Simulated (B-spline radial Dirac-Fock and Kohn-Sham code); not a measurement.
## X-ray scattering factor of Ac²³⁺

System: Ac²³⁺, [Kr] 4d10 4f14 5s2 5p4.

Input file task.json (cfg lists n, l and occupation; rrms is the nuclear radius in fm):

```json
{"items": [{
  "Z": 89,
  "q": 23,
  "cfg": [[1, 0, 2], [2, 0, 2], [2, 1, 6], [3, 0, 2], [3, 1, 6], [3, 2, 10], [4, 0, 2], [4, 1, 6], [4, 2, 10], [4, 3, 14], [5, 0, 2], [5, 1, 4]],
  "A": 227,
  "rrms": 5.6697,
  "do": ["scatter"],
  "s": [0.0, 0.09, 0.11, 0.14, 0.17, 0.2, 0.25, 0.31, 0.37, 0.45, 0.55, 0.68, 0.82, 1.01, 1.23, 1.5, 1.83, 2.23, 2.72, 3.32, 4.05, 4.94, 6.02],
  "pz": [0, 0.1, 0.2, 0.3, 0.4, 0.5, 0.6, 0.8, 1.0, 1.2, 1.4, 1.6, 1.8, 2.0, 2.5, 3.0, 4.0, 5.0, 7.0, 10.0, 15.0, 20.0, 30.0, 40.0, 60.0, 100.0],
  "hv_scatter": [2000, 8047.8, 17479.3, 30000, 100000, 200000, 500000, 1000000]
}]}
```

Run with: `python xray_run.py task.json out`

Calculated with an atomic code on a B-spline grid, using Dirac-Fock densities. f₀ is the Fourier transform of the spherical electron density, S the Waller-Hartree incoherent function, and s = sin θ/λ. The electron scattering factor follows from the Mott-Bethe formula f_e = 0.023934 Å⁻¹·(Z − f₀)/s².

```
s (Å⁻¹)      f₀       S  f_e (Å)
      0  66.000   0.000        –
   0.09  65.478   0.457   69.504
   0.11  65.223   0.678   47.032
   0.14  64.750   1.082   29.612
   0.17  64.173   1.566   20.561
    0.2  63.498   2.122   15.259
   0.25  62.172   3.182   10.274
   0.31  60.294   4.616    7.149
   0.37  58.163   6.160    5.391
   0.45  55.048   8.290    4.013
   0.55  50.927  10.944    3.012
   0.68  45.571  14.252    2.248
   0.82  40.191  17.558    1.737
   1.01  33.883  21.579    1.293
   1.23  28.051  25.637    0.964
    1.5  22.735  29.993    0.705
   1.83  18.394  34.698    0.505
   2.23  15.269  39.701    0.355
   2.72  12.898  44.655    0.246
   3.32  10.519  48.980    0.170
   4.05   8.037  52.553    0.118
   4.94   6.065  55.607    0.081
   6.02   4.898  58.205    0.056
```

f₀ starts at the number of electrons, 66, and has fallen to half at s ≈ 1.04 Å⁻¹. The sum of ⟨r²⟩ over the electrons is 8.820 bohr². For an ion f_e diverges as s goes to zero, because of the net charge.
